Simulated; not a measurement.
The numbers below are computed, except where a source is named.
Problem. Species: Th46+. Configuration: [Kr] 4d8. Code: a radial shooting solver on a logarithmic mesh with Libxc functionals. Model: scalar-relativistic Kohn-Sham, BLYP, spin-polarised, spherical densities, finite nucleus; open shells are filled with parallel spins first (spin-orbit coupling, left out, can overturn this in heavy ions); Fermi nuclear charge, rms radius 5.7848 fm. Some entries of the table are withheld. Estimate them.

| orbital | occ. | eigenvalue (eV) | <r> (bohr) |
|---|---|---|---|
| 1s up | 1 | -112069.1 | 0.01410 |
| 1s down | 1 | -112069.0 | 0.01410 |
| 2s up | 1 | -22538.06 | 0.05923 |
| 2s down | 1 | -22535.31 | 0.05923 |
| 2p up | 3 | -19225.09 | 0.05486 |
| 2p down | 3 | -19222.74 | 0.05485 |
| 3s up | 1 | -7222.879 | 0.1517 |
| 3s down | 1 | -7221.520 | 0.1517 |
| 3p up | 3 | -6292.958 | 0.1549 |
| 3p down | 3 | -6291.456 | 0.1549 |
| 3d up | 5 | (1) | 0.1405 |
| 3d down | 5 | (2) | 0.1405 |
| 4s up | 1 | -3178.717 | 0.3101 |
| 4s down | 1 | -3172.543 | 0.3101 |
| 4p up | 3 | (3) | 0.3254 |
| 4p down | 3 | (4) | 0.3255 |
| 4d up | 5 | -2520.955 | 0.3251 |
| 4d down | 3 | -2514.867 | 0.3252 |

Solution. 
(1) 3d up eigenvalue (eV): -5471.046
(2) 3d down eigenvalue (eV): -5468.754
(3) 4p up eigenvalue (eV): -2844.784
(4) 4p down eigenvalue (eV): -2838.729

The run behind this took 0.2 s (wall time) on one thread (processor not recorded).
